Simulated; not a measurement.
Question: Charge is removed step by step from the 6s1/2 level of neutral tennessine, starting from [Rn] 5f14 6d10 7s2 7p5. Level of theory: Dirac Kohn-Sham, PBE, spin-unpolarised, spherical densities, point nucleus; open shells are shared between the two j in proportion to 2j + 1 (a radial shooting solver on a logarithmic mesh with Libxc functionals). At the starting occupation the eigenvalue is -206.82 eV. Estimate the energy to remove one whole electron from this level, the eigenvalue at the end, and how far E(n) bends from a straight line.

Answer: Delta-SCF 215.10 eV; final eigenvalue -223.67 eV; the deviation from the straight line is -2.109 eV at 0.5 electron removed, the largest on the grid computed. Slater's transition state (half an electron removed) gives 215.03 eV. Integrating minus the eigenvalue over the occupation (Janak's theorem) gives 215.10 eV. The mean slope of the eigenvalue, de/dn, is 16.9 eV per electron.

Cost: 5 timed runs behind this took 0.18 to 0.2 s of wall time each (median 0.18 s), on one thread (processor not recorded).
